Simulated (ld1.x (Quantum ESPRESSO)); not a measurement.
**PBE TM dataset for Pr (Z = 59), scalar-relativistic all-electron reference.**

ld1.x (Quantum ESPRESSO) 7.5 input, shortened:

```
&input
   title='Pr', zed=59., rel=1, dft='PBE', iswitch=3,
   config='[Xe] 4f2 5d1 6s2 6p0'
 /
 &inputp
   pseudotype=2, tm=.true., lloc=1,
   nlcc=.true., new_core_ps=.true., rcore=0.65
 /
4
6S  1  0   2.00   0.00  3.65  3.65  0.0
5D  3  2   1.00   0.00  3.55  3.55  0.0
4F  4  3   2.00   0.00  1.15  1.15  0.0
5P  2  1   6.00   0.00  2.95  2.95  0.0
 &test
   configts(1)='4f2 5p6 5d1 6s2 6p0'
 /
```

(1) Does the generator finish with these settings?

Answers

(1) No. ld1.x (Quantum ESPRESSO) 7.5 stopped with "run_pseudo: Errors in PS-KS equation": the pseudo-atom solver did not find the valence states with the expected number of nodes, which is the usual sign of a ghost state. Before that it printed "Warning: n=4, l=3 expected 0 nodes, found 1".

Run time: the run behind this lasted 1.4 s of wall time on one thread (processor not recorded).
